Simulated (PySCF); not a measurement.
**EPR parameters of CH10O2PSi3**

Compound: CH₁₀O₂PSi₃ (doublet state).
Z-matrix (Å and degrees, GFN2-xTB geometry), rows numbered from 1:
```
Si
O   1  1.6260
Si  2  1.6119  1  166.80
C   3  1.9058  2  107.08  1  -173.12
O   4  1.4008  3  113.63  2   -75.30
Si  5  1.6180  4  128.13  3    38.66
P   6  2.2362  5  101.07  4   177.97
H   1  1.4617  2  105.49  3   124.51
H   1  1.4600  2  105.70  3  -115.32
H   1  1.4622  2  107.43  3     5.21
H   3  1.4591  2  107.87  1    67.88
H   3  1.4625  2  108.53  1   -56.38
H   4  1.0928  3  110.57  2   164.86
H   4  1.0961  3  110.09  2    46.69
H   6  1.4829  5  110.31  4    62.01
H   7  1.3837  6   96.53  5    90.40
H   7  1.3825  6   92.91  5  -176.86
```

The hyperfine couplings belong to this conformer and change with its torsions.

The species is `[SiH3]O[SiH2]CO[SiH]P` [radical].

Computed, not measured: UKS B3LYP, pcH-1 on C H O P Si, non-relativistic, mean-field spin-orbit, GIAO in PySCF. One conformer (not necessarily the lowest) at the GFN2-xTB geometry, without solvent, vibrations or thermal averaging. A GFN2-xTB geometry isn't a minimum of the functional, and hyperfine couplings can be far from their values at a DFT geometry, by a factor of two or more for some ions and for spin on atoms past the first row. Stability of the SCF solution: not tested.

* g1, g2, g3: 2.00134, 2.00250, 2.00504
* g_iso: 2.00296
* Form of g: rhombic: the two nearest values differ by 31 % of g3 − g1
* ⟨S²⟩: 0.7522 (exact 0.7500)
* α and β electrons: 45, 44
* HOMO–LUMO gap, α and β orbitals: 4.94, 4.65 eV
* Total energy: -1404.50516 Eh
* Basis functions: 315

Hyperfine couplings atom by atom, in mT; T1 to T3 are the principal values of the dipolar part (MHz turned into mT with g_iso):

```csv
atom,isotope,a_iso,of which spin–orbit,T1,T2,T3,Mulliken spin population
Si1,29Si,-0.01,0.00,-0.01,-0.01,0.02,0.00
O2,17O,-0.29,0.00,-0.10,0.05,0.05,0.00
Si3,29Si,0.00,0.00,-0.12,0.04,0.09,0.02
C4,13C,-0.10,0.00,-0.03,-0.02,0.05,-0.01
O5,17O,-0.54,0.00,-1.46,0.70,0.75,0.08
Si6,29Si,-18.96,0.03,-4.85,2.42,2.43,0.73
P7,31P,-0.71,-0.02,-2.06,-1.82,3.88,0.11
H8,1H,0.00,0.00,-0.02,-0.02,0.04,0.00
H9,1H,0.00,0.00,-0.05,-0.05,0.10,0.00
H10,1H,0.01,0.00,-0.02,-0.02,0.04,0.00
H11,1H,0.38,0.00,-0.10,-0.07,0.17,0.00
H12,1H,-0.06,0.00,-0.03,-0.02,0.06,0.00
H13,1H,-0.02,0.00,-0.07,-0.06,0.13,0.00
H14,1H,0.34,0.00,-0.07,-0.06,0.13,0.00
H15,1H,4.11,0.00,-0.25,0.00,0.25,0.05
H16,1H,1.02,0.00,-0.14,-0.03,0.18,0.01
H17,1H,-0.09,0.00,-0.14,0.00,0.14,0.00
```

The Mulliken spin populations are largest on Si6 (+0.73), P7 (+0.11) and O5 (+0.08). No atom but Si6 exceeds +0.15. The angles at Si6 add up to 321.0°, so it is pyramidal.

Under fast tumbling the dipolar parts average out, and these isotropic splittings remain: 1 × 1H (H15, I = 1/2, 2 lines) with 4.11 mT, 1 × 31P (P7, I = 1/2, 2 lines) with 0.71 mT, 2 × 1H (H16/H17, I = 1/2, 3 lines) with 0.47 mT, 2 × 1H (H11/H12, I = 1/2, 3 lines) with 0.16 mT and 2 × 1H (H13/H14, I = 1/2, 3 lines) with 0.16 mT.

Nuclei that the bonding pattern makes equivalent are averaged, as if the motion that swaps them (rotation, inversion, ring flip) were fast. The 1H value of +13.1 MHz is a mean of couplings from -2.4 to 28.6 MHz in this one geometry, not an average over conformers. The 1H value of +4.5 MHz is a mean of couplings from -1.8 to 10.7 MHz in this one geometry, not an average over conformers.

The 17O coupling of O5 (-15.1 MHz) shows only in satellite lines or after enrichment, since that isotope makes up about 0.038 % of natural oxygen.

The 29Si coupling of Si6 (-531.5 MHz) shows only in satellite lines or after enrichment, since that isotope makes up about 4.7 % of natural silicon.

Hardware: Arm Neoverse V2, one thread, shared host with 96 logical CPUs at a one-minute load of 21. Cost: 2.0 min wall (with the writing of density and orbital grids), 1.2 GiB resident at most.
